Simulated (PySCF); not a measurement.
## Computed structure and properties of [OsO2(CH3)2]2+

System: [OsO2(CH3)2]2+ (singlet); start: displaced along the imaginary mode (C1). Method: PySCF 2.14.0, RKS PBE, Os def2-SVP with ECP60, O def2-SVP, C def2-SVP, H def2-SVP; non-relativistic Hamiltonian with scalar-relativistic core potentials where named; density fitting; no spin-orbit coupling.

Input of the relaxation:

```python
mol = gto.M(atom='''
Os     0.19972     0.05880    -0.00480
O      1.64010    -0.82528     0.02991
O      0.04117     1.74124     0.02629
C     -2.88484    -0.66615     0.00259
H     -3.44128    -1.26251    -0.79492
H     -3.36033    -1.21959     0.87977
H     -3.14926     0.40907    -0.01689
C     -1.51930    -1.07202    -0.02377
H     -0.72102    -0.52030    -1.30911
H     -0.33599    -0.28032     1.51925
H     -1.27711    -2.16761    -0.00361''',
    basis={'Os': 'def2-SVP', 'O': 'def2-SVP', 'C': 'def2-SVP', 'H': 'def2-SVP'},
    ecp={'Os': 'def2-SVP'},
    charge=2, spin=0)
mf = dft.RKS(mol, xc='PBE')
mf.grids.atom_grid = (50, 194)
mf = mf.density_fit()  # fitting sets: Os def2-universal-JKFIT, O def2-universal-JKFIT, C def2-universal-JKFIT, H def2-universal-JKFIT
mf.conv_tol = 1e-08; mf.max_cycle = 55
mf.kernel(dm0)  # dm0: converged density of the start geometry
# quasi-Newton relaxation in Cartesian coordinates to a largest gradient under 0.00045 Eh/bohr, steps kept in the point group
```

Run from Python with OMP_NUM_THREADS=2; the lines above give its settings. Where DIIS fails, smearing, a level shift and second-order steps follow.
It took 80 s on 2 threads of Arm Neoverse V1, with other jobs on the host, from the converged density of the start.

Course of the relaxation:

```json
{"step": "0", "energy above end (eV)": "0.0566", "largest force component within the symmetry (eV/Å)": "0.199"}
{"step": "1", "energy above end (eV)": "0.0512", "largest force component within the symmetry (eV/Å)": "0.112"}
{"step": "2", "energy above end (eV)": "0.0479", "largest force component within the symmetry (eV/Å)": "0.250"}
{"step": "3", "energy above end (eV)": "0.0433", "largest force component within the symmetry (eV/Å)": "0.157"}
{"step": "4", "energy above end (eV)": "0.0369", "largest force component within the symmetry (eV/Å)": "0.152"}
{"step": "5", "energy above end (eV)": "0.0207", "largest force component within the symmetry (eV/Å)": "0.194"}
{"step": "6", "energy above end (eV)": "0.0176", "largest force component within the symmetry (eV/Å)": "0.440"}
{"step": "7", "energy above end (eV)": "0.0085", "largest force component within the symmetry (eV/Å)": "0.208"}
{"step": "8", "energy above end (eV)": "0.0036", "largest force component within the symmetry (eV/Å)": "0.136"}
{"step": "9", "energy above end (eV)": "0.0007", "largest force component within the symmetry (eV/Å)": "0.142"}
{"step": "10", "energy above end (eV)": "0.0003", "largest force component within the symmetry (eV/Å)": "0.039"}
{"step": "11", "energy above end (eV)": "0.0001", "largest force component within the symmetry (eV/Å)": "0.018"}
{"step": "12", "energy above end (eV)": "0.0000", "largest force component within the symmetry (eV/Å)": "0.011"}
```

Relaxed geometry (C1):

```xyz
11

Os    0.2196    0.0634   -0.0522
O     1.6639   -0.7890    0.1418
O     0.0807    1.7337    0.1486
C    -2.8857   -0.6755   -0.0179
H    -3.4897   -1.2850   -0.7662
H    -3.3058   -1.1675    0.9130
H    -3.1449    0.3982   -0.0947
C    -1.5019   -1.0671   -0.1379
H    -0.9378   -0.6134   -1.2442
H    -0.2602   -0.2470    1.4676
H    -1.2462   -2.1554   -0.0532
```

```json
{"contact": "Os1–O2 (O)", "Å": "1.688"}
{"contact": "Os1–O3 (O)", "Å": "1.688"}
{"contact": "Os1–C4 (CH3)", "Å": "3.192"}
{"contact": "Os1–H10 (CH3)", "Å": "1.624"}
```

On relaxing from the template, bonds within or between ligands changed, so the formula names the start rather than the bonding at the end.

On the finer grid (75, 302):

The HOMO is -19.55 eV, the LUMO is -16.93 eV and the dipole about the centre of mass is 10.44 D. The set of Mulliken populations of Os1 outside the core potential is s 2.61, p 6.28, d 5.94, f 0.12 and the D3(BJ) dispersion energy (not in the energies) is -0.243 eV.

| atom | Mulliken (e) | Löwdin (e) | spin (e) |
| --- | --- | --- | --- |
| Os1 | 1.06 | 0.49 | 0.00 |
| O2 | -0.02 | 0.20 | 0.00 |
| O3 | -0.02 | 0.19 | 0.00 |
| C4 | 0.01 | 0.01 | 0.00 |
| H5 | 0.23 | 0.18 | 0.00 |
| H6 | 0.23 | 0.17 | 0.00 |
| H7 | 0.19 | 0.11 | 0.00 |
| C8 | -0.33 | 0.14 | 0.00 |
| H9 | 0.19 | 0.18 | 0.00 |
| H10 | 0.20 | 0.18 | 0.00 |
| H11 | 0.26 | 0.15 | 0.00 |

No frequency check is given for this geometry.

Rigid scan of O along the line from its metal:

```tsv
distance to O2 (Å)	energy (eV)
1.39	4.473
1.49	1.615
1.59	0.332
1.69	0.000
1.79	0.223
1.89	0.750
1.99	1.425
2.14	2.518
```

Taking off one CH3 (charge -1, singlet; the rest: singlet) in vacuum, both parts rigid, costs 32.99 eV; the small basis without counterpoise inflates it. Most of it is the attraction of opposite charges; other ways to part are cheaper, and one spin state was tried for the rest.

Rigid scan of CH3 along the line from its metal:

```json
{"distance to C4 (Å)": "2.89", "energy (eV)": "1.995"}
{"distance to C4 (Å)": "2.99", "energy (eV)": "0.765"}
{"distance to C4 (Å)": "3.09", "energy (eV)": "0.166"}
{"distance to C4 (Å)": "3.19", "energy (eV)": "0.000"}
{"distance to C4 (Å)": "3.29", "energy (eV)": "0.118"}
{"distance to C4 (Å)": "3.39", "energy (eV)": "0.409"}
{"distance to C4 (Å)": "3.59", "energy (eV)": "1.220"}
```

One start shape was tried, so this needn't be the lowest isomer.
